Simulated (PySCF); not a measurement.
# Polarisability and C₆ of Po (polonium, neutral)

[Xe] 4f14 5d10 6s2 6p4, high-spin 3P determinant. Calculation: PySCF 2.14, in aug-cc-pwCVTZ-DK3; the spin-free X2C one-electron Hamiltonian (Gaussian nucleus). Coupled (time-dependent) response in atomic units; α is the mean over directions.

| method | mean α (bohr³) | α xx, yy, zz | C₆ (like pair) | S(−4) |
| --- | --- | --- | --- | --- |
| PW91 | 48.14 | 44.33, 55.76, 44.33 | 596.6 | 585.7 |

S(−4) is the Cauchy moment in α(ω) = α(0) + S(−4) ω² + …

Reference α: 44 ± 4 bohr³ (recommended; Schwerdtfeger and Nagle, table of static dipole polarizabilities (2023 update)). Published C₆: 424.0 (Gould and Bucko (2016)).

Spin-orbit coupling is absent.

α(iu) at PW91:

```json
{"u (hartree)": "0", "α(iu) (bohr³)": "48.14"}
{"u (hartree)": "0.0500", "α(iu) (bohr³)": "46.74"}
{"u (hartree)": "0.100", "α(iu) (bohr³)": "43.14"}
{"u (hartree)": "0.200", "α(iu) (bohr³)": "33.89"}
{"u (hartree)": "0.300", "α(iu) (bohr³)": "25.91"}
{"u (hartree)": "0.500", "α(iu) (bohr³)": "15.96"}
{"u (hartree)": "0.750", "α(iu) (bohr³)": "9.960"}
{"u (hartree)": "1.00", "α(iu) (bohr³)": "6.959"}
{"u (hartree)": "1.50", "α(iu) (bohr³)": "4.146"}
{"u (hartree)": "2.00", "α(iu) (bohr³)": "2.848"}
{"u (hartree)": "3.00", "α(iu) (bohr³)": "1.630"}
{"u (hartree)": "5.00", "α(iu) (bohr³)": "0.7487"}
```

A single London oscillator, α(iu) = α/(1 + u²/ω²), gives C₆ = (3/4) ω α². Matching the computed C₆ needs ω = 4 × 596.6 / (3 × 48.14²) = 0.343 hartree.

The components differ because the open shell of this determinant is not spherical; for a pure term their mean is the scalar polarisability.

Spin-orbit coupling is strong in this species (close to jj coupling), so the high-spin LS determinant is a model state, not a physical level.
